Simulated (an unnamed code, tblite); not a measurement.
Forces on W(NCH)(CO)5 (C₆HNO₅W) at its r2SCAN-D4/def2-SVP geometry. Total charge 0; singlet.

In the def2 sets W takes a core potential; there is no spin–orbit coupling. The xTB rows come from tblite.

GFN1-xTB (tblite), largest force 1.51 eV/Å:

```xyz
14
positions Å, forces eV/Å
W     0.197   -0.217    0.126   -0.096    0.108   -0.060
N    -1.133    1.251   -0.728   -0.417    0.459   -0.270
C    -1.849    2.041   -1.188    0.471   -0.519    0.302
H    -2.514    2.776   -1.615    0.357   -0.395    0.230
C     1.441   -1.590    0.926    0.680   -0.751    0.436
O     2.154   -2.376    1.384   -0.929    1.024   -0.597
C    -0.570   -1.665   -1.136   -0.251   -0.459   -0.409
O    -0.982   -2.487   -1.829    0.545    1.056    0.907
C     0.978    1.214    1.398    0.246    0.465    0.405
O     1.428    1.995    2.116   -0.574   -1.025   -0.925
C    -1.229   -0.700    1.545   -0.462   -0.150    0.453
O    -2.008   -0.984    2.344    1.021    0.359   -1.031
C     1.636    0.250   -1.284    0.458    0.155   -0.455
O     2.451    0.494   -2.059   -1.049   -0.328    1.014
```

GFN2-xTB (tblite), largest force 1.37 eV/Å:

```
W 0.099 -0.108 0.065
N -0.684 0.755 -0.441
C 0.691 -0.762 0.444
H 0.501 -0.553 0.322
C 0.420 -0.464 0.269
O -0.845 0.932 -0.543
C -0.136 -0.109 -0.175
O 0.494 0.910 0.806
C 0.039 0.216 0.112
O -0.489 -0.916 -0.802
C -0.210 -0.001 0.129
O 0.912 0.298 -0.895
C 0.114 0.107 -0.191
O -0.906 -0.305 0.899
```

r2SCANh-D4/def2-TZVP (unnamed code), largest force 1.52 eV/Å:

```
W 0.068 -0.074 0.045
N -0.934 1.031 -0.602
C 0.703 -0.776 0.452
H 0.305 -0.338 0.197
C 0.434 -0.479 0.278
O -0.629 0.694 -0.405
C -0.274 -0.600 -0.479
O 0.395 0.786 0.664
C 0.335 0.533 0.518
O -0.430 -0.748 -0.686
C -0.534 -0.220 0.576
O 0.746 0.271 -0.764
C 0.593 0.154 -0.537
O -0.779 -0.235 0.743
```

Wall times with 14 atoms in the input: r2SCANh-D4/def2-TZVP single point in the unnamed code, 11 s on 6 threads, on Intel Xeon 6975P-C. The hosts were shared with other jobs. The unnamed code was a development build.
